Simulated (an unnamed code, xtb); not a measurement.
One start relaxed at several levels (xtb for GFN2-xTB, else the unnamed code in def2-TZVP; the unnamed code runs unrestricted): Al(Me)F, ligands placed rigidly round Al1: bent 120.

```xyz
6

Al    -0.2363    -1.4088     0.1128
C     -0.0159     0.5450    -0.3734
H     -0.5150     1.2215     0.3247
H     -0.3838     0.7874    -1.3757
H      1.0540     0.7792    -0.3490
F      0.0970    -1.9243     1.6604
```
Charge 0, spin multiplicity 2.

Bonds are judged by distance (1.2 times the sum of covalent radii, 1.32 for bridging hydrogen, 1.5 where pieces are held stiffly; atoms across a flat four-ring of two O, N, S or halogen bridges, and doubly bridged s-block atoms, are not joined).

The multiplicity alone is fixed; the levels may sit in different spatial states.

```tsv
level	first stationary point	lowering from it (kcal/mol)	final structure	point group	Al–C bonds (Å)	Al–F bonds (Å)	C–H bonds (Å)	lowest mode (cm⁻¹)	rough cost (core-s, shared machine)
GFN2-xTB	minimum	0.0	same bonds, bent, 126°	C1 (near Cs)	2.026	1.665	1.092 to 1.093	40	-
PBE	minimum	0.0	same bonds, bent, 116°	Cs	1.982	1.681	1.097 to 1.101	50	100
CAM-B3LYP	minimum	0.0	same bonds, bent, 116°	Cs	1.962	1.659	1.089 to 1.093	56	200
```

GFN2-xTB: This xTB method has no spin polarisation; the multiplicity only sets the occupations.
PBE, CAM-B3LYP: At the end point <S²> = 0.75.
